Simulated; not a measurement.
Reactions of `NBCCN`.

Gas-phase electronic energies from the program, PBE0-D4/def2-TZVP geometries. CBS: MP2 limit from def2 TZ/QZ plus the TZ coupled-cluster correction, frozen cores. This one scheme is used for every species. For Ge, Se outer-core shells are correlated without core-valence functions, which leaves a few kJ/mol of doubt a bond. Scalar relativity is left out up to krypton. Each species was taken in one conformer, which may not be the lowest.

| reaction | CCSD(T)/CBS(def2) (eV) |
| --- | --- |
| `NBCCN` + `CCN` → `CC(N)CN` + `CBN` | -0.24 |
| `NBCCN` + `[SiH3]Cl` → `NBC[SiH2]Cl` + CH₃NH₂ | -0.60 |
| `NBCCN` + `O[SiH3]` → `NCO[SiH3]` + `CBN` | ? |
| `NBCCN` + `[SiH3][SeH]` → `NB[SiH2][SeH]` + `CCN` | 0.09 |
| `NBCCN` + H₂O → `NBO` + `CCN` | -1.19 |
| `NBCCN` + `N[SiH2]S` → `NB[SiH2]N` + `NCCS` | ? |
| `NBCCN` + NH₃ → `NBN` + `CCN` | -0.93 |
| `NBCCN` + `OCF` → `NBCF` + `NCCO` | ? |
| `NBCCN` + `[GeH3][S][GeH3]` → `NB[S][GeH3]` + `NC[CH2][GeH3]` | -0.04 |
| `NBCCN` + `O=[CH][GeH3]` → `N[BH][GeH3]` + `NCCC=O` | -0.17 |

(1) Fill in the missing values. (Estimate.)

Largest T1 diagnostic: 0.014, for `O=[CH][GeH3]`.

## Answers

(1) The program gave: `NBCCN` + `O[SiH3]` → `NCO[SiH3]` + `CBN`: +0.15 eV; `NBCCN` + `N[SiH2]S` → `NB[SiH2]N` + `NCCS`: +1.40 eV; `NBCCN` + `OCF` → `NBCF` + `NCCO`: +0.27 eV.

Wall times of runs on species here (3 to 15 atoms): PBE0-D4/def2-TZVP relaxation (27 runs), 0.8 to 79 s each; PBE0-D4/def2-TZVP vibrational analysis (23 runs), 0.8 s to 4.9 min each. They ran on 2 to 4 threads of various AMD EPYC, Arm Neoverse and Intel Xeon processors (where recorded). Some hosts were shared, and the program was a development build.
